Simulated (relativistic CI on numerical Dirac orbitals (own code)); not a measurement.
Energy levels of Cm40+

These numbers are calculated, not measured: Dirac-Coulomb-Breit CI, separate exchange-only KLI orbitals for each configuration, model QED (radiative potential, 1s self-energy scaled to tabulated hydrogen-like ionisation energies), unscaled Slater integrals (own radial code, finite nucleus).

Configuration list (outside the closed core [Ar] 3d10): 4s2 4p6 4d10 4f10, 4s2 4p6 4d9 4f11, 4s2 4p6 4d10 4f9 5s, 4s2 4p6 4d8 4f12, 4s2 4p6 4d10 4f8 5s2, 4s2 4p6 4d10 4f9 5p, 4s2 4p5 4d10 4f11, 4s2 4p6 4d10 4f8 5s 5p, 4s2 4p6 4d9 4f10 5s, 4s 4p6 4d10 4f11, 4s2 4p4 4d10 4f12, 4s2 4p5 4d9 4f12, 4p6 4d10 4f12, 4s 4p6 4d9 4f12, 4p6 4d10 4f11 5s, 4p6 4d10 4f11 5p. Levels of other configurations are missing.

| No. | Configuration | Term | J | E (eV) | % | jj configuration (%) |
| --- | --- | --- | --- | --- | --- | --- |
| 41 | 4s2 4p6 4d10 4f10 | 3I | 7 | 36.9364 | 43 | 4f5/2^4 4f7/2^6 (83) |
| 42 | 4s2 4p6 4d10 4f10 | 3G | 3 | 37.7073 | 35 | 4f5/2^4 4f7/2^6 (89) |
| 43 | 4s2 4p6 4d10 4f10 | 3P | 1 | 38.3129 | 46 | 4f5/2^4 4f7/2^6 (85) |
| 44 | 4s2 4p6 4d10 4f10 | 5S | 2 | 38.6920 | 30 | 4f5/2^4 4f7/2^6 (93) |
| 45 | 4s2 4p6 4d10 4f10 | 5G | 4 | 38.8400 | 45 | 4f5/2^4 4f7/2^6 (87) |
| 46 | 4s2 4p6 4d10 4f10 | 3P | 0 | 39.2374 | 83 | 4f5/2^4 4f7/2^6 (80) |
| 47 | 4s2 4p6 4d10 4f10 | 3M | 9 | 39.6162 | 81 | 4f5/2^4 4f7/2^6 (100) |
| 48 | 4s2 4p6 4d10 4f10 | 3G | 4 | 39.6420 | 31 | 4f5/2^4 4f7/2^6 (89) |
| 49 | 4s2 4p6 4d10 4f10 | 3K | 6 | 40.0760 | 51 | 4f5/2^4 4f7/2^6 (79) |
| 50 | 4s2 4p6 4d10 4f10 | 3F | 2 | 41.5698 | 34 | 4f5/2^4 4f7/2^6 (87) |
| 51 | 4s2 4p6 4d10 4f10 | 5D | 3 | 41.8157 | 42 | 4f5/2^4 4f7/2^6 (93) |
| 52 | 4s2 4p6 4d10 4f10 | 3G | 4 | 41.9566 | 46 | 4f5/2^5 4f7/2^5 (67) |
| 53 | 4s2 4p6 4d10 4f10 | 1L | 8 | 42.0093 | 41 | 4f5/2^4 4f7/2^6 (86) |
| 54 | 4s2 4p6 4d10 4f10 | 3I | 5 | 42.2729 | 42 | 4f5/2^4 4f7/2^6 (88) |
| 55 | 4s2 4p6 4d10 4f10 | 3K | 7 | 42.3912 | 44 | 4f5/2^4 4f7/2^6 (84) |
| 56 | 4s2 4p6 4d10 4f10 | 3I | 6 | 42.4984 | 54 | 4f5/2^5 4f7/2^5 (62) |
| 57 | 4s2 4p6 4d10 4f10 | 3F | 3 | 43.3407 | 40 | 4f5/2^5 4f7/2^5 (84) |
| 58 | 4s2 4p6 4d10 4f10 | 1I | 6 | 44.4056 | 44 | 4f5/2^4 4f7/2^6 (75) |
| 59 | 4s2 4p6 4d10 4f10 | 3D | 2 | 44.8056 | 38 | 4f5/2^5 4f7/2^5 (59) |
| 60 | 4s2 4p6 4d10 4f10 | 3H | 5 | 45.0503 | 40 | 4f5/2^4 4f7/2^6 (78) |
| 61 | 4s2 4p6 4d10 4f10 | 3F | 4 | 45.2971 | 38 | 4f5/2^4 4f7/2^6 (89) |
| 62 | 4s2 4p6 4d10 4f10 | 3P | 2 | 46.1990 | 33 | 4f5/2^4 4f7/2^6 (83) |
| 63 | 4s2 4p6 4d10 4f10 | 1N | 10 | 46.2717 | 86 | 4f5/2^4 4f7/2^6 (97) |
| 64 | 4s2 4p6 4d10 4f10 | 3D | 1 | 46.7394 | 54 | 4f5/2^5 4f7/2^5 (88) |
| 65 | 4s2 4p6 4d10 4f10 | 3F | 3 | 46.9710 | 54 | 4f5/2^4 4f7/2^6 (80) |
| 66 | 4s2 4p6 4d10 4f10 | 3H | 5 | 47.3400 | 48 | 4f5/2^5 4f7/2^5 (72) |
| 67 | 4s2 4p6 4d10 4f10 | 3K | 6 | 48.1465 | 52 | 4f5/2^4 4f7/2^6 (95) |
| 68 | 4s2 4p6 4d10 4f10 | 1L | 8 | 48.1562 | 46 | 4f5/2^4 4f7/2^6 (89) |
| 69 | 4s2 4p6 4d10 4f10 | 3P | 0 | 48.1663 | 75 | 4f5/2^5 4f7/2^5 (45) |
| 70 | 4s2 4p6 4d10 4f10 | 3H | 4 | 48.6390 | 43 | 4f5/2^4 4f7/2^6 (94) |
| 71 | 4s2 4p6 4d10 4f10 | 3G | 5 | 50.5139 | 48 | 4f5/2^4 4f7/2^6 (57) |
| 72 | 4s2 4p6 4d10 4f10 | 3I | 7 | 51.0612 | 67 | 4f5/2^4 4f7/2^6 (96) |
| 73 | 4s2 4p6 4d10 4f10 | 3H | 5 | 51.6926 | 33 | 4f5/2^3 4f7/2^7 (55) |
| 74 | 4s2 4p6 4d10 4f10 | 1S | 0 | 51.8977 | 49 | 4f5/2^4 4f7/2^6 (77) |
| 75 | 4s2 4p6 4d10 4f10 | 1F | 3 | 52.1190 | 59 | 4f5/2^4 4f7/2^6 (85) |
| 76 | 4s2 4p6 4d10 4f10 | 3D | 1 | 52.5951 | 45 | 4f5/2^3 4f7/2^7 (88) |
| 77 | 4s2 4p6 4d10 4f10 | 3F | 4 | 52.7209 | 26 | 4f5/2^3 4f7/2^7 (79) |
| 78 | 4s2 4p6 4d10 4f10 | 1D | 2 | 52.8403 | 46 | 4f5/2^4 4f7/2^6 (51) |
| 79 | 4s2 4p6 4d10 4f10 | 3I | 5 | 53.2842 | 65 | 4f5/2^4 4f7/2^6 (91) |
| 80 | 4s2 4p6 4d10 4f10 | 1I | 6 | 53.9555 | 55 | 4f5/2^4 4f7/2^6 (62) |
| 81 | 4s2 4p6 4d10 4f10 | 3G | 3 | 55.1964 | 57 | 4f5/2^4 4f7/2^6 (72) |
| 82 | 4s2 4p6 4d10 4f10 | 3G | 3 | 55.5400 | 39 | 4f5/2^3 4f7/2^7 (77) |
| 83 | 4s2 4p6 4d10 4f10 | 1D | 2 | 56.0739 | 21 | 4f5/2^3 4f7/2^7 (74) |
| 84 | 4s2 4p6 4d10 4f10 | 3F | 4 | 56.1829 | 37 | 4f5/2^4 4f7/2^6 (86) |
| 85 | 4s2 4p6 4d10 4f10 | 3F | 3 | 56.7563 | 43 | 4f5/2^3 4f7/2^7 (83) |

Energies count from the lowest computed level. Filled j subshells are mostly left out of the jj labels.

The mean weight of the leading LS term, summed over parents, in these 45 levels is 47 %, and that of the leading jj configuration (from the same eigenvectors) 80 %, so jj coupling describes them better and the LS labels are nominal.

At this charge energies of transitions that change n are usually good to better than 1 %, and those within a shell (Δn = 0) to a few per cent. Terms inside the open d or f shell come out 10 to 20 % too wide with unscaled integrals.

LS names give the leading component of a level, which can be under half, so a name can repeat, a term be missing and a line seem to break the LS rules.

Run time: the calculation behind this took 13 s on one thread (processor not recorded).
